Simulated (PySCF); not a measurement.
**Finite-field polarisability of Po⁺ (polonium, charge +1)**

[Xe] 4f14 5d10 6s2 6p3, high-spin 4S determinant. Computed with PySCF 2.14 in ANO-RCC-VTZP (8s7p5d3f2g, 93 functions), with scalar relativity by spin-free X2C-1e. Frozen: [Xe] 4f14 5d10. Energy changes in a uniform field (μhartree):

```tsv
axis	F (au)	HF	MP2	CCSD	CCSD(T)
x	0.003	-98.945	-99.154	-99.319	-99.326
x	0.006	-395.845	-396.678	-397.341	-397.367
```

Derive α along x at CCSD(T) from the two fields.

With ΔE = −αF²/2 − γF⁴/24, α = −(16 ΔE(F) − ΔE(2F))/(6F²) = 22.07 bohr³.

And the mean polarisability at each level?

HF 21.99, MP2 22.03, CCSD 22.07, CCSD(T) 22.07 bohr³.

Spin-orbit coupling is strong in this species (close to jj coupling), so the high-spin LS determinant is a model state, not a physical level.

The basis has no added diffuse functions, which lowers α.
